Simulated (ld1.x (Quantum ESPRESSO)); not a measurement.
## Logarithmic derivatives: technetium, RRKJ

* Element: Tc
* Generator: ld1.x (Quantum ESPRESSO) 7.5
* Type: norm-conserving RRKJ (Kleinman–Bylander form)
* Functional: PBE
* Relativity: fully relativistic
* Frozen core: [Ar] 3d10
* Valence charge: 15
* Reference configuration: 4s2 4p6 4d5 5s1.75 5p0.25
* Partial waves: 4p (bound): rc 2.00 bohr; 4d (bound): rc 1.40 bohr; 4s (bound): rc 1.30 bohr
* Local potential: the s channel
* Core correction: Bessel-smoothed model core, default radius (core density twice the valence density)
* rho0: 0.02

Open shells are filled in proportion to 2j + 1 (rel_dist='average').

Occupied shells without a wave of their own: 5p, 5s. They enter only through the test configuration that unscreens the potential, and ld1.x also counts them in the model core charge.

The phase is arctan(r·u′/u) with u = r·R(r), unwrapped; energies in Ry, scanned from -7 to 5 Ry. A pole is an energy at which the radial function vanishes at the test radius. The pseudo phase is shifted by a multiple of π to meet the all-electron one at the reference energy, and phase errors are pseudo minus all-electron; the curves can meet again beyond the range given. Levels narrower than the energy grid can be missing from the lists of poles.

Task: For each channel, where are the poles, and over which energies does the pseudopotential scatter like the atom?

Result:

| channel | radius (bohr) | reference energy (Ry) | poles, all-electron | poles, pseudo | unbroken range about the reference energy with phases within 0.05 rad | phase error 1 Ry above the reference energy (rad) |
| --- | --- | --- | --- | --- | --- | --- |
| s | 2.19 | -5.42 | -5.28 | -5.28, 4.38 | below -0.5 | -0.001 |
| p1/2 | 2.19 | -3.51 | -3.25 | -3.25 | below 0.3 | -0.001 |
| p3/2 | 2.19 | -3.29 | -2.99 | -3.00, 3.09 | below -0.1 | -0.003 |
| d3/2 | 2.19 | -0.53 | 0.37 | 0.36 | below 3.1 | -0.002 |
| d5/2 | 2.19 | -0.51 | 0.41 | 0.41 | below 3.0 | -0.002 |

ld1.x takes every shell without a wave as core, so the model core holds the 5p, 5s electrons as well and exchange and correlation see them twice. This cancels in the reference configuration, but the file is broken for other ones, and its errors say nothing about a proper core correction.

Phases in the d5/2 channel:

```csv
E (Ry),all-electron,pseudo
-7.00,1.393,1.393
-6.74,1.389,1.389
-6.48,1.385,1.385
-6.22,1.381,1.381
-5.96,1.376,1.376
-5.70,1.371,1.371
-5.44,1.366,1.366
-5.18,1.360,1.360
-4.92,1.353,1.353
-4.66,1.346,1.346
-4.40,1.339,1.338
-4.14,1.330,1.329
-3.88,1.320,1.319
-3.62,1.308,1.308
-3.36,1.295,1.294
-3.10,1.279,1.279
-2.84,1.260,1.259
-2.58,1.236,1.236
-2.32,1.206,1.205
-2.06,1.165,1.164
-1.80,1.107,1.106
-1.54,1.016,1.015
-1.28,0.855,0.853
-1.02,0.514,0.512
-0.76,-0.216,-0.217
-0.50,-0.940,-0.940
-0.24,-1.278,-1.278
0.02,-1.440,-1.441
0.28,-1.535,-1.536
0.54,-1.599,-1.601
0.80,-1.647,-1.650
1.06,-1.688,-1.691
1.32,-1.724,-1.729
1.58,-1.758,-1.765
1.84,-1.793,-1.802
2.10,-1.830,-1.843
2.36,-1.872,-1.890
2.62,-1.922,-1.947
2.88,-1.983,-2.021
3.14,-2.062,-2.121
3.40,-2.170,-2.266
3.66,-2.326,-2.489
3.92,-2.560,-2.830
4.18,-2.901,-3.280
4.44,-3.320,-3.701
4.70,-3.700,-3.995
4.96,-3.973,-4.184
```

The run behind this took 2.2 s on one thread (processor not recorded).
